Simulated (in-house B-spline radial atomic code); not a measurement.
Whole-atom quantities along the 63-electron series, configuration [Kr] 4d10 4f14 5s2 5p1. Computed with an all-electron radial atomic-structure program (B-spline basis): non-relativistic Hartree-Fock, average of the configuration, point nuclei.

For ions that NIST doesn't list, the configuration is carried over from the isoelectronic series.

This level leaves out relativity, spin-orbit splitting included, which matters for heavy ions.

| ion | Z | E/Z² (Eh) | Σ<r²> (bohr²) | n(0)/Z³ (bohr⁻³) | Lamb diamagnetic shielding (ppm) | repulsion over attraction |
| --- | --- | --- | --- | --- | --- | --- |
| Md38+ | 101 | -3.0708 | 4.846 | 0.72448 | 12520.3 | 0.12057 |
| No39+ | 102 | -3.0791 | 4.7003 | 0.72473 | 12664.7 | 0.11962 |
| Lr40+ | 103 | -3.0872 | 4.5614 | 0.72497 | 12809.1 | 0.11869 |
| Rf41+ | 104 | -3.0953 | 4.4288 | 0.72522 | 12953.5 | 0.11777 |
| Db42+ | 105 | -3.1031 | 4.302 | 0.72545 | 13097.9 | 0.11687 |
| Sg43+ | 106 | -3.1109 | 4.1808 | 0.72569 | 13242.3 | 0.11597 |
| Bh44+ | 107 | -3.1185 | 4.0648 | 0.72592 | 13386.7 | 0.11509 |
| Hs45+ | 108 | -3.1261 | 3.9537 | 0.72615 | 13531.1 | 0.11421 |
| Mt46+ | 109 | -3.1335 | 3.8472 | 0.72637 | 13675.4 | 0.11335 |
| Ds47+ | 110 | -3.1408 | 3.7451 | 0.72659 | 13819.8 | 0.1125 |
| Rg48+ | 111 | -3.1479 | 3.6471 | 0.72681 | 13964.1 | 0.11166 |
| Cn49+ | 112 | -3.155 | 3.553 | 0.72702 | 14108.4 | 0.11084 |
| Fl51+ | 114 | -3.1689 | 3.3757 | 0.72744 | 14397.1 | 0.10921 |
| Mc52+ | 115 | -3.1756 | 3.2921 | 0.72764 | 14541.4 | 0.10842 |
| Lv53+ | 116 | -3.1823 | 3.2116 | 0.72784 | 14685.7 | 0.10763 |
| Ts54+ | 117 | -3.1889 | 3.1342 | 0.72804 | 14830 | 0.10686 |
| Og55+ | 118 | -3.1953 | 3.0595 | 0.72824 | 14974.3 | 0.10609 |

Task: With what power of Z does the column «Σ<r²> (bohr²)» change over this range?

Result: A fit of the logarithm of its size against log Z from Z = 101 to 118 has slope -2.95. Unscreened non-relativistic hydrogenic orbitals would give -2.

Cost: 17 timed runs behind this took 0.06 to 0.25 s of wall time each (median 0.1 s), on one thread (processor not recorded).
